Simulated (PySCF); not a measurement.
## Correlation energy of Po²⁺ (polonium, charge +2)

[Xe] 4f14 5d10 6s1 6p3, high-spin 5S determinant (an excited configuration). Calculation: PySCF 2.14, in x2c-TZVPPall with one added diffuse shell each of s, p, d, f type (12s8p7d4f, 99 functions); the spin-free X2C one-electron Hamiltonian (Gaussian nucleus). Frozen: [Kr] 4d10 4f14; 22 electrons correlated.

| level | correlation energy (mhartree) |
| --- | --- |
| CCSD | -423.45 |
| (T) | -5.52 |
| CCSD(T) | -428.97 |

Diagnostics: T1 = 0.0037, D1 = 0.0110, largest double amplitude 0.021.

Problem. Is a single reference adequate?

Solution. Yes, within this model without spin-orbit coupling: T1 lies below 0.03 and no double amplitude reaches 0.07.

This basis was not built for core-valence correlation, so the inner-shell part is incomplete.

Spin-orbit coupling is strong in this species, so the high-spin LS determinant is a model state.

The PySCF run behind this took 71 s (wall time) on one thread of Arm Neoverse V1. The host was shared, so the time is rough. Work shared with other runs, such as the integrals, isn't counted.
